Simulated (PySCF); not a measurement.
Molecule: `O([SiH2]C)C=O`, C2H6O2Si.

Atom-mapped SMILES (the numbers label the heavy atoms): `[CH3:1][SiH2:2][O:3][CH:4]=[O:5]`. Each H is labelled by its parent atom.

Geometry PBE0-D3(BJ)/def2-SVP throughout; GIAO in PySCF 2.14.0 with density-fitted response routines, gas phase, one conformer, non-relativistic; equivalent atoms averaged; functional PBE0.

Q: How do the shifts δ (against TMS, H2O at the same level) depend on the basis set? (ppm; last column core-seconds on shared hosts with different chips, so compare them loosely)

A: 
| basis set | functions | C4 | C1 | Si2 | O5 | O3 | H(C4) | H(Si2) | H(C1) | core-s |
| --- | --- | --- | --- | --- | --- | --- | --- | --- | --- | --- |
| STO-3G | 35 | 111.3 | -3.1 | -12.9 | 399.1 | 76.8 | 7.50 | 2.86 | 0.46 | 1.9 |
| 6-31G | 61 | 154.6 | -4.4 | 15.7 | 439.6 | 179.2 | 8.51 | 5.28 | 0.60 | 3.5 |
| pcSseg-0 | 61 | 175.3 | -6.1 | -24.5 | 506.7 | 199.4 | 8.56 | 5.67 | 0.40 | 3.4 |
| 6-31G* | 86 | 149.4 | -4.2 | 9.7 | 404.9 | 179.6 | 7.78 | 5.44 | 0.31 | 4.9 |
| def2-SVP | 104 | 153.6 | -4.8 | -14.8 | 439.3 | 200.5 | 7.41 | 5.13 | 0.32 | 6.9 |
| cc-pVDZ | 104 | 154.4 | -4.4 | -8.2 | 442.1 | 200.8 | 7.75 | 5.09 | 0.38 | 6.4 |
| pcSseg-1 | 122 | 165.6 | -5.2 | -7.6 | 471.4 | 216.4 | 7.82 | 5.09 | 0.42 | 13 |
| aug-cc-pVDZ | 173 | 159.8 | -5.3 | -5.8 | 418.6 | 198.5 | 8.26 | 5.33 | 0.46 | 13 |
| 6-311+G(2d,p) | 179 | 164.1 | -4.8 | -9.1 | 439.1 | 210.5 | 8.20 | 5.38 | 0.37 | 13 |
| def2-TZVP | 197 | 165.1 | -5.1 | -10.2 | 451.2 | 218.0 | 8.09 | 5.38 | 0.33 | 17 |
| cc-pVTZ | 238 | 164.2 | -5.1 | -5.5 | 452.3 | 214.4 | 8.03 | 5.17 | 0.35 | 21 |
| IGLO-III | 244 | 168.0 | -5.1 | -11.9 | 452.5 | 217.3 | 8.15 | 5.31 | 0.36 | 20 |
| pcSseg-2 | 271 | 169.5 | -5.3 | -10.5 | 456.2 | 218.0 | 8.07 | 5.15 | 0.38 | 50 |

Q: Which nucleus moves most, in ppm?

A: O3 (oxygen bonded to C, Si): from 76.8 ppm with STO-3G to 218.0 ppm with pcSseg-2. The smallest spread is 0.29 ppm, at H(C1). Proton shifts span only some 12 ppm, so a few tenths of a ppm matter as much there as several ppm in carbon.

Q: Taking the largest basis, pcSseg-2 (271 functions), as the yardstick, rank the others by their worst heavy-atom deviation.

A: IGLO-III 3.7 ppm (244 functions), def2-TZVP 5.0 ppm (197 functions), cc-pVTZ 5.3 ppm (238 functions), pcSseg-1 15.2 ppm (122 functions), 6-311+G(2d,p) 17.1 ppm (179 functions), cc-pVDZ 17.2 ppm (104 functions), def2-SVP 17.5 ppm (104 functions), aug-cc-pVDZ 37.7 ppm (173 functions), 6-31G 38.8 ppm (61 functions), pcSseg-0 50.5 ppm (61 functions), 6-31G* 51.4 ppm (86 functions), STO-3G 141.2 ppm (35 functions).

A small basis that lands close on one nucleus may do so by chance; judge by the trend and by all nuclei.
